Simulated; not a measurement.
Program: an electronic-structure code. Geometries: PBE0-D4/def2-TZVP. ΔE: electronic, gas phase. CCSD(T)/CBS is the MP2 limit (def2-TZVPP, def2-QZVPP) plus CCSD(T) − MP2 in def2-TZVPP, frozen cores. Functionals use def2-TZVPP. For Ge outer-core shells are correlated without core-valence functions, which leaves a few kJ/mol of doubt a bond. Scalar relativity is left out up to krypton. One conformer a species, not always the lowest.

`O[SiH](O)N[SiH](F)F` + `F[SiH2][CH2][GeH3]` → `O[SiH](O)C[SiH2]F` + `F[SiH](F)[NH][GeH3]`  (redistribution)

(1) Is it downhill or uphill in electronic energy at CCSD(T)/CBS, and by how much? (Best estimate.)

(2) What do these levels give: ωB97X-V, B2PLYP, PBE, PBE0, SCS-MP2/def2-QZVPP, HF/CBS(def2)? (Best estimate.)

Largest T1 diagnostic among the species: 0.012.

## Answers

(1) The calculation gave: Uphill: ΔE = +42.0 kJ/mol.

(2) The program gave: ωB97X-V 36.0, B2PLYP 39.3, PBE 37.2, PBE0 39.1, SCS-MP2/def2-QZVPP 40.5, HF/CBS(def2) 42.1 kJ/mol.

Wall-clock time of a run on species here: PBE0-D4/def2-TZVP vibrational analysis, 2.2 min. It ran on 4 threads (processor not recorded). Development build of the program.
